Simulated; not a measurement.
Diborane mono OMe (CH8B2O). Charge 0, multiplicity 1. Geometry relaxed at r2SCAN-D4/def2-SVP.

```
atom   x (Å)   y (Å)   z (Å)
  B1  -0.111  -0.642  -0.842
  O2   0.770   0.374  -1.048
  C3   1.063   1.339  -0.059
  H4  -0.302  -1.421  -1.740
  H5   0.128  -1.366   0.336
  B6  -1.016  -0.896   0.703
  H7  -0.861  -0.146   1.632
  H8  -1.767  -1.834   0.755
  H9  -1.352  -0.220  -0.343
 H10   0.158   1.892   0.245
 H11   1.499   0.871   0.841
 H12   1.790   2.048  -0.479
```

(1) Estimate the harmonic wavenumbers at RKS r2SCAN-D4/def2-SVP (unscaled). Is this a minimum?

## Answers

(1) 169, 225, 231, 335, 524, 630, 774, 797, 896, 937, 959, 1087, 1127, 1146, 1171, 1186, 1323, 1465, 1473, 1485, 1565, 1595, 2167, 2212, 2586, 2642, 2691, 3008, 3095, 3145 cm⁻¹. Yes, no mode is imaginary beyond noise. Zero-point energy 255.1 kJ/mol. Hardware: 4 threads of Intel Xeon Platinum 8559C on a shared host. Wall time 39 s.
